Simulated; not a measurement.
The numbers below are computed, except where a source is named.
The neon ion Ne4+, configuration [He] 2s2 2p1 3d1 (not the ground configuration). Code: a radial shooting solver on a logarithmic mesh with Libxc functionals. Model: scalar-relativistic Kohn-Sham, PBEsol, spin-polarised, spherical densities, point nucleus; open shells are filled with parallel spins first.

Normalised radial functions P(r) = r R(r), r in bohr:

```
   r/bohr * 1s down, o 2s down, + 2p up (the largest magnitude, 2.27, reaches the edge; | marks zero, & curves that meet)
  0.01562                             +  o      *
  0.01747                             +  o       *
  0.01954                             +  o        *
  0.02186                             +   o        *
  0.02465                             +   o         *
  0.02757                             +   o          *
  0.03083                             +    o          *
  0.03449                             +    o            *
  0.03858                             |+   o             *
  0.04349                             |+    o             *
  0.04865                             |+    o               *
  0.05441                             |+    o                *
  0.06086                             |+     o                *
  0.06808                             | +    o                 *
  0.07676                             | +    o                  *
  0.08585                             | +    o                   *
  0.09603                             |  +   o                   *
   0.1074                             |  +  o                    *
   0.1201                             |   + o                    *
   0.1355                             |    &                    *
   0.1515                             |   o+                   *
   0.1695                             |  o  +                *
   0.1895                             | o    +              *
    0.212                             o       +           *
   0.2371                           o |        +       *
   0.2674                         o   |         +    *
   0.2991                       o     |          +*
   0.3345                     o       |         * +
   0.3741                   o         |       *    +
   0.4185                  o          |     *       +
   0.4718                o            |   *         +
   0.5278               o             |  *          +
   0.5903              o              | *           +
   0.6603               o             |*           +
   0.7385               o             |*          +
   0.8327                o            *          +
   0.9314                  o          *         +
    1.042                    o        *       +
    1.165                     o       *      +
    1.303                       o     *    +
    1.469                         o   *   +
    1.644                          o  *  +
    1.838                           o * +
    2.056                            o*+
      2.3                            o*+
    2.572                             &
      2.9                             &
    3.244                             &
    3.629                             &
    4.059                             &
     4.54                             &
    5.119                             &
    5.725                             &
    6.404                             &
```

1s down: eigenvalue -974.93 eV, 0 radial nodes, <r> = 0.157 bohr, 90 % of the charge inside 0.281 bohr. 2s down: eigenvalue -141.97 eV, 1 radial node at r = 0.215 bohr, <r> = 0.743 bohr, 90 % of the charge inside 1.15 bohr. 2p up: eigenvalue -126.36 eV, 0 radial nodes, <r> = 0.672 bohr, 90 % of the charge inside 1.10 bohr.

Run time: the run behind this took 0.07 s on one thread (processor not recorded).
